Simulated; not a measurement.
Values are calculated unless marked as measured or tabulated.
Pa IV, configuration [Rn] 5f2. Code: a radial shooting solver on a logarithmic mesh with Libxc functionals. Model: scalar-relativistic Kohn-Sham, BLYP, spin-polarised, spherical densities, finite nucleus; open shells are filled with parallel spins first (spin-orbit coupling, left out, can overturn this in heavy ions); Fermi nuclear charge, rms radius 5.6995 fm.

Local quantities along the radius. ELF = 1/(1 + alpha^2) is the electron localisation function; alpha = (tau - tau_W)/tau_unif compares the Pauli kinetic energy density with that of the uniform gas (summed over spins); 4 pi r^2 rho is in e/bohr. tau is taken from the large components.

r (bohr)    ELF    alpha  4 pi r^2 rho
0.001193  0.999  0.02297         26.19
0.001617  0.999  0.02722         38.19
0.002191  0.999  0.03395         54.13
0.00297   0.998  0.04518         73.83
0.004025  0.996  0.06537         95.69
0.005499  0.989   0.1066         116.4
0.007453  0.963   0.1951         129.1
0.0101    0.859   0.4049         129.7
0.01369   0.572   0.8657         120.4
0.0187    0.341    1.389         115.6
0.02534   0.439    1.129         133.2
0.03435   0.689   0.6724         166.5
0.04655   0.723   0.6195         176.6
0.06309   0.458    1.088         150.4
0.08619   0.397    1.233         145.6
0.1168    0.680   0.6853         170.8
0.1583    0.572   0.8652         139.3
0.2146    0.314    1.480         103.5
0.2931    0.678   0.6891         122.3
0.3972    0.611   0.7980         87.64
0.5384    0.314    1.479         44.35
0.7296    0.630   0.7665         35.70
0.9889    0.496    1.008         21.55
1.351     0.410    1.199         11.54
1.831     0.658   0.7213         6.803
2.481     0.496    1.009         2.290
3.363     0.071    3.606        0.3327
4.594     0.001    32.46       0.01640
6.226     0.000    492.3     0.0003018

On this mesh the ELF has minima near r = 0.019, 0.074, 0.21, 0.54, 1.2 bohr, which separate the shells, and maxima near 0.040 (0.74), 0.14 (0.70), 0.34 (0.71), 0.73 (0.63), 1.8 (0.66).

Run time: the calculation behind this took 0.48 s of wall time on one thread of Arm Neoverse N1. The host was shared with other jobs, which can slow a run.
